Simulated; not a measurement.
Results of a calculation; reference values are marked as such.
Species: neutral roentgenium. Configuration: [Rn] 5f14 6d9 7s1 7d1 (a chosen configuration; the ground configuration is not known). Code: a radial shooting solver on a logarithmic mesh with Libxc functionals. Model: scalar-relativistic Kohn-Sham, PW91, spin-polarised, spherical densities, finite nucleus; open shells are filled with parallel spins first (spin-orbit coupling, left out, can overturn this in heavy ions); Fermi nuclear charge, rms radius 6.05 fm (estimated from 0.836 A^(1/3) + 0.57 fm).

Unscreened Slater integrals over Kohn-Sham orbitals (cm^-1). They are taken over the spin-up orbitals. Empty in this configuration: 7p.

| integral | value |
|---|---|
| F0(7d,7d) | 19731 |
| F2(7d,7d) | 10777 |
| F4(7d,7d) | 7157.8 |
| F0(7d,6d) | 25185 |
| F2(7d,6d) | 2034.2 |
| F4(7d,6d) | 554.06 |
| G0(7d,6d) | 276.68 |
| G2(7d,6d) | 329.90 |
| G4(7d,6d) | 261.57 |
| F0(7d,7s) | 25033 |
| G2(7d,7s) | 398.55 |
| F0(7d,6p) | 25330 |
| F2(7d,6p) | 1180.6 |
| G1(7d,6p) | 476.03 |
| G3(7d,6p) | 317.24 |
| F0(7d,7p) | 24650 |
| F2(7d,7p) | 6219.3 |
| G1(7d,7p) | 3762.1 |
| G3(7d,7p) | 2297.4 |
| F0(6d,6d) | 112320 |
| F2(6d,6d) | 59195 |
| F4(6d,6d) | 39420 |
| F0(6d,7s) | 92403 |
| G2(6d,7s) | 33294 |
| F0(6d,6p) | 130550 |
| F2(6d,6p) | 62933 |
| G1(6d,6p) | 69829 |
| G3(6d,6p) | 43897 |
| F0(6d,7p) | 65890 |
| F2(6d,7p) | 22299 |
| G1(6d,7p) | 11756 |
| G3(6d,7p) | 8892.0 |
| F0(7s,7s) | 82324 |
| F0(7s,6p) | 100100 |
| G1(7s,6p) | 11468 |
| F0(7s,7p) | 62635 |
| G1(7s,7p) | 30171 |
| F0(6p,6p) | 164920 |
| F2(6p,6p) | 90335 |
| F0(6p,7p) | 68404 |
| F2(6p,7p) | 14545 |
| G0(6p,7p) | 2178.4 |
| G2(6p,7p) | 3019.0 |
| F0(7p,7p) | 53336 |
| F2(7p,7p) | 28477 |

Derived for the open shells (J is the average intra-shell exchange parameter used in DFT+U). 6d: Racah B = F2/49 - 5 F4/441 = 761.1 cm^-1, C = 35 F4/441 = 3129 cm^-1, C/B = 4.11, F4/F2 = 0.666, J = (F2 + F4)/14 = 7044 cm^-1. 7d: Racah B = F2/49 - 5 F4/441 = 138.8 cm^-1, C = 35 F4/441 = 568.1 cm^-1, C/B = 4.09, F4/F2 = 0.664, J = (F2 + F4)/14 = 1281 cm^-1.

Cost: the run behind this needed 0.44 s on one thread (processor not recorded).
